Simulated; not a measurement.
An input meant for AsH2(OEt) (C2H7AsO) (charge 0, singlet; atoms displaced at random, 0.03 Å in each coordinate).

```yaml
crystal:
  periodic: [false, false, false]
  atoms:
    - {symbol: As, position_ang: [1.513438, 1.783057, 0.448513]}
    - {symbol: H, position_ang: [2.345373, 2.059140, -0.771379]}
    - {symbol: H, position_ang: [0.487919, 2.915413, 0.056955]}
    - {symbol: O, position_ang: [0.680595, 0.434096, -0.341681]}
    - {symbol: C, position_ang: [-0.306707, -0.210150, 0.416071]}
    - {symbol: C, position_ang: [-0.754093, -1.527729, -0.322249]}
    - {symbol: H, position_ang: [0.045145, -0.523932, 1.439887]}
    - {symbol: H, position_ang: [-1.186648, 0.456179, 0.621949]}
    - {symbol: H, position_ang: [-1.572516, -2.020830, 0.263429]}
    - {symbol: H, position_ang: [-1.189150, -1.214763, -1.288946]}
    - {symbol: H, position_ang: [0.061789, -2.156999, -0.425281]}
basis:
  gaussian: {orbitals: aug-cc-pVDZ, final_grid: {core_spheres: 1, valence_spheres: 1, degree: 5}}
magnetization: {spin_polarized: true, initial_magnetization: 0}
hamiltonian: {xc: {name: wB97M-V}}
scf: {omitted_lower_state_checks: [starts]}
output: {forces: true}
```

```sh
$ dft run in.yaml --threads 4 --pin off --events-out ev --progress --plain --max-ram 3916MiB
```

It prints (some lines left out):

```
Functional definition: wB97M-V
1706 factors; integrals over basis functions are off by at most 6.7e-4 eV
685 factors; integrals over basis functions are off by at most 3.9e-6 eV
mean field evaluation 1: about -65064.7202 eV, gradient 3.5e1 eV
mean field evaluation 2: about -65064.2431 eV, gradient 3.9e1 eV
mean field evaluation 4: about -65070.0630 eV, gradient 1.5e0 eV
mean field evaluation 8: about -65037.0419 eV, gradient 1.2e1 eV
mean field evaluation 16: about -65037.4342 eV, gradient 1.3e-3 eV
mean field -65037.43418810 eV, -2390.0816224566 hartree, gradient 8.2e-5 eV, S^2 0.000000; 0 other end points of the search recorded, 0 dependent functions left out
reference -65037.43443156 eV, -2390.0816314034 hartree; 30, 30 occupied and 138, 138 virtual orbitals, 1706 factors
Total energy: -65037.43443156 eV, -2390.0816314034 hartree
Atom 0 at     1.513438     1.783057     0.448513 Å, force     0.605851     1.980727     1.748656 eV/Å
Atom 1 at     2.345373     2.059140    -0.771379 Å, force     0.114855    -0.366177    -0.443175 eV/Å
Atom 2 at     0.487919     2.915413     0.056955 Å, force     0.144764    -0.139777    -0.160219 eV/Å
Atom 3 at     0.680595     0.434096    -0.341681 Å, force    -3.558635    -3.224147     0.836857 eV/Å
Atom 4 at    -0.306707    -0.210150     0.416071 Å, force    -2.075455    -3.695773     0.420118 eV/Å
Atom 5 at    -0.754093    -1.527729    -0.322249 Å, force    -0.807275     4.658432     1.590541 eV/Å
Atom 6 at     0.045145    -0.523932     1.439887 Å, force    -0.788447     1.291862    -3.912282 eV/Å
Atom 7 at    -1.186648     0.456179     0.621949 Å, force     3.380899    -2.440035    -1.219677 eV/Å
Atom 8 at    -1.572516    -2.020830     0.263429 Å, force     3.255181     1.887115    -1.952405 eV/Å
Atom 9 at    -1.189150    -1.214763    -1.288946 Å, force     1.377034    -1.309534     2.995329 eV/Å
Atom 10 at     0.061789    -2.156999    -0.425281 Å, force    -1.648774     1.357306     0.096257 eV/Å
Dipole moment:    -0.144541    -0.065514     0.131557 e Å
Checks for a lower state left out: starts
```

Problem. What is wrong with this run?

Solution. The integration grid is far too coarse. The calculation finished and met its thresholds. The result belongs to that input, not to the species as meant.

Run time: the calculation behind this (11 atoms in its input) took 14 s of wall time on 4 threads of Arm Neoverse V1. The host was shared, and the program was a development build.
